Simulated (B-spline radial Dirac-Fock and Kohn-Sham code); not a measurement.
# X-ray lines that fill the 3d5/2 vacancy in Ac⁵⁺

System: the Ac⁵⁺ ion, [Xe] 4f14 5d10 6s2 6p4.

The run's input, task.json:

```json
{"items": [{
  "Z": 89,
  "q": 5,
  "cfg": [[1, 0, 2], [2, 0, 2], [2, 1, 6], [3, 0, 2], [3, 1, 6], [3, 2, 10], [4, 0, 2], [4, 1, 6], [4, 2, 10], [4, 3, 14], [5, 0, 2], [5, 1, 6], [5, 2, 10], [6, 0, 2], [6, 1, 4]],
  "A": 227,
  "rrms": 5.6697,
  "do": ["binding", "quiet", "decay"],
  "holes": ["K", "L1", "L2", "L3", "M1", "M2", "M3", "M4", "M5", "N1", "N2", "N3", "N4", "N5", "N6", "N7"]
}]}
```

Launch: `python xray_run.py task.json out`

These are calculated numbers from an atomic code on a B-spline grid; the model is a relativistic independent-particle model: LDA orbitals of the hole state, radiative multipoles to third order, Auger rates from the Coulomb interaction with a continuum orbital, Dirac-Fock energies.

```
 line  multipole  energy (eV)  width (meV)  share (%)
  Mζ1         E1       2291.6         3.77       2.84
  Mα2         E1       2904.9         6.22       4.68
  Mα1         E1       2913.5          122       91.7
M5-O3         E1            –        0.840      0.632
M5-P3         E1       3213.8        0.115     0.0866
```

The listed lines hold 100.0 % of the radiative rate. A dash stands for an energy that rests on an unreliable hole state. The radiative width is 0.133 eV in the length form and 0.133 eV in the velocity form; the two differ because the transition energies are not eigenvalue differences of the potential that gave the orbitals.
